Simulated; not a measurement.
Species: AlH, net charge 0, singlet state. 
Geometry from a B3LYP-D3(BJ)/def2-TZVP optimisation:
SMILES: [AlH]
```xyz
2

Al     0.0000     0.0000    -0.1187
H      0.0000     0.0000     1.5432
```
Charge 0, spin multiplicity 1.

Basis-set convergence of Hartree-Fock and MP2 correlation energies (hartree) with the program. Conventions: valence correlation only, UHF/UKS for unpaired electrons, spin-orbit terms neglected. No relativistic terms.

```
basis        functions       E(HF)  E(corr, MP2)
-----------  ---------  ----------  ------------
def2-SVPD           32  -242.37410      -0.05372
def2-TZVPPD         65  -242.45795      -0.06230
def2-QZVPPD        109  -242.46434      -0.06628
```

Extrapolate the correlation energy of the two largest sets (X = 3 and 4) as X^-3.

E(corr) = (64·(-0.06628) - 27·(-0.06230))/37 = -0.0692 Eh, an estimate of the basis-set limit. The largest set recovers 95.8 % of it.
